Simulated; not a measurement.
The numbers below are computed, except where a source is named.
Te25+, 27 electrons, occupied as [Ar] 3d8.75 4f0.25 (fractional occupations, a model configuration). Code: a radial shooting solver on a logarithmic mesh with Libxc functionals. Model: Dirac Kohn-Sham, RPBE, spin-unpolarised, spherical densities, point nucleus; open shells fill j = l - 1/2 first.

Unscreened Slater integrals over Kohn-Sham orbitals (cm^-1). Large and small components are both included. Empty in this configuration: 4f7/2.

integral          value
F0(4f5/2,4f5/2)  310730
F2(4f5/2,4f5/2)  168700
F4(4f5/2,4f5/2)  111260
F0(4f5/2,3d5/2)  383360
F2(4f5/2,3d5/2)  123850
F4(4f5/2,3d5/2)   65612
G1(4f5/2,3d5/2)  107310
G3(4f5/2,3d5/2)   63662
G5(4f5/2,3d5/2)   44197
F0(4f5/2,3d3/2)  383710
F2(4f5/2,3d3/2)  122300
G1(4f5/2,3d3/2)  105760
G3(4f5/2,3d3/2)   62681
F0(4f5/2,3p3/2)  380120
F2(4f5/2,3p3/2)  140670
G2(4f5/2,3p3/2)   97993
G4(4f5/2,3p3/2)   65184
F0(4f5/2,4f7/2)  310370
F2(4f5/2,4f7/2)  168590
F4(4f5/2,4f7/2)  111210
G2(4f5/2,4f7/2)  168180
G4(4f5/2,4f7/2)  110950
G6(4f5/2,4f7/2)   81596
F0(3d5/2,3d5/2)  700050
F2(3d5/2,3d5/2)  355010
F4(3d5/2,3d5/2)  227960
F0(3d5/2,3d3/2)  704010
F2(3d5/2,3d3/2)  356370
G2(3d5/2,3d3/2)  353740
G4(3d5/2,3d3/2)  227100
F0(3d5/2,3p3/2)  656710
F2(3d5/2,3p3/2)  317030
G1(3d5/2,3p3/2)  351100
G3(3d5/2,3p3/2)  230060
F0(3d5/2,4f7/2)  382400
F2(3d5/2,4f7/2)  123130
F4(3d5/2,4f7/2)   65116
G1(3d5/2,4f7/2)  107100
G3(3d5/2,4f7/2)   63542
G5(3d5/2,4f7/2)   44116
F0(3d3/2,3d3/2)  708070
F2(3d3/2,3d3/2)  357840
F0(3d3/2,3p3/2)  659850
F2(3d3/2,3p3/2)  316820
G1(3d3/2,3p3/2)  348660
G3(3d3/2,3p3/2)  228480
F0(3d3/2,4f7/2)  382750
F2(3d3/2,4f7/2)  121580
G3(3d3/2,4f7/2)   62021
G5(3d3/2,4f7/2)   43055
F0(3p3/2,3p3/2)  630670
F2(3p3/2,3p3/2)  317660
F0(3p3/2,4f7/2)  379220
F2(3p3/2,4f7/2)  139950
G2(3p3/2,4f7/2)   97613
G4(3p3/2,4f7/2)   64947
F0(4f7/2,4f7/2)  310010
F2(4f7/2,4f7/2)  168480
F4(4f7/2,4f7/2)  111160
F6(4f7/2,4f7/2)   81752

Run time: the calculation behind this needed 0.1 s of wall time on one thread (processor not recorded).
